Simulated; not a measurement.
Geometry (Å), basis def2-TZVP:
```xyz
3

Sb     0.28375     0.11655     0.10061
F     -0.91932     0.71699    -1.17295
F     -0.68862    -1.37746     0.60284
```

Output of a run of the program:

```
WARN dft: RAYON_NUM_THREADS=1 ignored (pool sized by the plan → 1); use --threads N
Functional definition: HF
these checks for a lower state are left out or cut short: cluster_reference
integrals: 0.07 GiB planned
945 factors; integrals over basis functions are off by at most 2.2e-4 eV
mean field: 0.29 GiB planned
mean field evaluation 1: about -11907.6974 eV, gradient 7.9e1 eV
mean field evaluation 2: about -11907.8672 eV, gradient 7.9e1 eV
mean field evaluation 4: about -11917.6176 eV, gradient 3.6e0 eV
mean field evaluation 8: about -11917.7398 eV, gradient 3.9e-1 eV
mean field -11917.74077753 eV, -437.9688954392 hartree, gradient 9.8e-6 eV, S^2 0.000000; 0 other end points of the search recorded, 0 dependent functions left out
11 core orbitals not correlated
reference -11917.74077753 eV, -437.9688954392 hartree; 9, 9 occupied and 92, 92 virtual orbitals, 945 factors
densities: 0.24 GiB planned
second order -16.45097936 eV of doubles, -0.00000000 eV of singles
the calculation of the forces begins
mean field evaluation 16: about -11917.4941 eV, gradient 2.0e0 eV
relax step   1: F+E_penalty+E_count = -11934.19175688 eV  Δ(F+E_penalty+E_count) = +0.000e0 eV  max|allowed force component| = 4.279e-1 eV/Å  Δτ_max = 0.0000 Å  (53 SCF iters, accepted)
these checks for a lower state are left out or cut short: starts, cluster_reference, orbital_swaps, neighbouring_geometries, increment
integrals: 0.07 GiB planned
945 factors; integrals over basis functions are off by at most 2.3e-4 eV
mean field: 0.29 GiB planned
mean field -11917.76802989 eV, -437.9698969452 hartree, gradient 2.9e-6 eV, S^2 0.000000; 0 other end points of the search recorded, 0 dependent functions left out
11 core orbitals not correlated
reference -11917.76802989 eV, -437.9698969452 hartree; 9, 9 occupied and 92, 92 virtual orbitals, 945 factors
densities: 0.24 GiB planned
second order -16.42737929 eV of doubles, -0.00000000 eV of singles
the calculation of the forces begins
relax step   2: F+E_penalty+E_count = -11934.19540918 eV  Δ(F+E_penalty+E_count) = -3.652e-3 eV  max|allowed force component| = 2.265e-2 eV/Å  Δτ_max = 0.0075 Å  (60 SCF iters, accepted)
these checks for a lower state are left out or cut short: starts, cluster_reference, orbital_swaps, neighbouring_geometries, increment
integrals: 0.07 GiB planned
945 factors; integrals over basis functions are off by at most 2.3e-4 eV
mean field: 0.29 GiB planned
mean field evaluation 32: about -11917.5212 eV, gradient 2.0e0 eV
mean field -11917.77086750 eV, -437.9700012254 hartree, gradient 2.9e-6 eV, S^2 0.000000; 0 other end points of the search recorded, 0 dependent functions left out
11 core orbitals not correlated
reference -11917.77086750 eV, -437.9700012254 hartree; 9, 9 occupied and 92, 92 virtual orbitals, 945 factors
densities: 0.24 GiB planned
second order -16.42459066 eV of doubles, -0.00000000 eV of singles
the calculation of the forces begins
relax step   3: F+E_penalty+E_count = -11934.19545816 eV  Δ(F+E_penalty+E_count) = -4.898e-5 eV  max|allowed force component| = 2.210e-3 eV/Å  Δτ_max = 0.0032 Å  (60 SCF iters, accepted)
these checks for a lower state are left out or cut short: cluster_reference
integrals: 0.07 GiB planned
945 factors; integrals over basis functions are off by at most 2.3e-4 eV
mean field: 0.29 GiB planned
mean field evaluation 64: about -11917.7699 eV, gradient 3.7e-1 eV
mean field -11917.77086750 eV, -437.9700012254 hartree, gradient 2.9e-6 eV, S^2 0.000000; 1 other end points of the search recorded, 0 dependent functions left out
11 core orbitals not correlated
reference -11917.77086750 eV, -437.9700012254 hartree; 9, 9 occupied and 92, 92 virtual orbitals, 945 factors
densities: 0.24 GiB planned
second order -16.42459066 eV of doubles, -0.00000000 eV of singles
the calculation of the forces begins
Total energy: -11934.19545816 eV, -438.5735937992 hartree
Atom 0 at     0.278494     0.114393     0.098742 Å, force    -0.000738    -0.000303    -0.000262 eV/Å
Atom 1 at    -0.916187     0.713531    -1.168163 Å, force     0.000142     0.002210    -0.001614 eV/Å
Atom 2 at    -0.686493    -1.371842     0.599923 Å, force     0.000596    -0.001907     0.001876 eV/Å
Dipole moment:     0.681802     0.280055     0.241737 e Å
Checks for a lower state left out: cluster_reference
```

Write an input that produces this run.

This is not unique; one that fits is 
Input:
```yaml
crystal:
  periodic: [false, false, false]
  atoms:
    - {symbol: Sb, position_ang: [0.28375404, 0.11655380, 0.10060683]}
    - {symbol: F, position_ang: [-0.91931721, 0.71699329, -1.17294688]}
    - {symbol: F, position_ang: [-0.68862232, -1.37746481, 0.60284152]}
basis:
  gaussian:
    orbitals: def2-TZVP
total_charge: 1
magnetization: {spin_polarized: false}
correlation: {method: mp2, electrons: outside_noble_gas}
relax: {f_tol: 0.003, max_steps: 100}
```
